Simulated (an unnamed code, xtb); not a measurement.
# Two isomers of C2H5B2−

Structure X is `[BH3-]C1=CB1`, a singlet and structure Y is `BC#C[BH3-]`, a singlet. Both are isolated ions in the gas phase, relaxed with r2SCAN-D4/def2-SVPD.

Q: Estimate E(Y) − E(X) at the level r2SCAN-D4/def2-SVPD.

A: Calculated at r2SCAN-D4/def2-SVPD: E(Y) − E(X) = −0.115 eV, so structure Y lies lower.

The same difference at several levels:

```tsv
level	geometry	E(Y) − E(X) (eV)	departure from the last row (eV)	job, with rough time for the two
GFN2-xTB	GFN2-xTB	−0.766	−0.650	optimisation
HF/STO-3G	GFN2-xTB	−0.060	+0.055	single point, 0.36 s
r2SCAN-D4/def2-SVPD//GFN2-xTB	GFN2-xTB	−0.097	+0.018	single point, 6 s
r2SCAN-D4/def2-SVPD	r2SCAN-D4/def2-SVPD	−0.115		optimisation, 67 s
```

As drawn, Y has 1 C≡C, 1 B–H in place of 1 C–B, 1 C=C, 1 C–H. Structure X has a 3-membered ring, Y no ring.

None of the levels shown reverses the order. The largest departure from r2SCAN-D4/def2-SVPD is that of GFN2-xTB, 0.650 eV. No coupled-cluster energies are at hand for both structures. No reliable frequencies are at hand for X, so it isn't confirmed as a minimum.

Codes used: unnamed code, xtb 6.7.1; the last row on 2 threads of Arm Neoverse N1 on a shared host.
